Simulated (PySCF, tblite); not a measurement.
Species: C₅H₁₀FNSi₂.
Cartesian coordinates in Å at the GFN2-xTB level; atoms count from 1:
```xyz
19
C5H10FNSi2 angstrom
C     -2.201    1.213   -0.088
C     -0.949    0.366   -0.320
Si    -1.345   -1.497   -0.126
Si     0.465    0.975    0.796
C      2.029   -0.012    0.336
C      2.792    0.456   -0.741
N      3.364    0.890   -1.637
C      2.408   -1.112    0.975
F      1.702   -1.599    2.003
H     -1.999    2.269   -0.259
H     -3.004    0.911   -0.759
H     -2.559    1.102    0.933
H     -0.632    0.520   -1.359
H     -2.452   -1.830   -1.026
H     -1.733   -1.770    1.257
H     -0.168   -2.286   -0.496
H      0.784    2.387    0.552
H      0.207    0.742    2.217
H      3.282   -1.717    0.764
```

Jobs on this species (19 atoms, 84 electrons) with PySCF (density fitting) and tblite. Hardware of each: one thread of an AMD EPYC 9R45, no GPU, on a shared host. The host was shared with other jobs, so the times are rough.

```
level and settings                                                                        work  basis functions  SCF cycles  wall time
          GFN2-xTB                                                           L-BFGS relaxation                –           –          –
          GFN2-xTB                                               Hessian by finite differences                –           –          –
     PBE0/pcSseg-1  shieldings, charges and field gradients, density and orbital grids written              217           ?          ?
```

Q: Fill in the missing figures.

A: 
- PBE0/pcSseg-1; shieldings, charges and field gradients, density and orbital grids written: 28 s, 15 SCF cycles
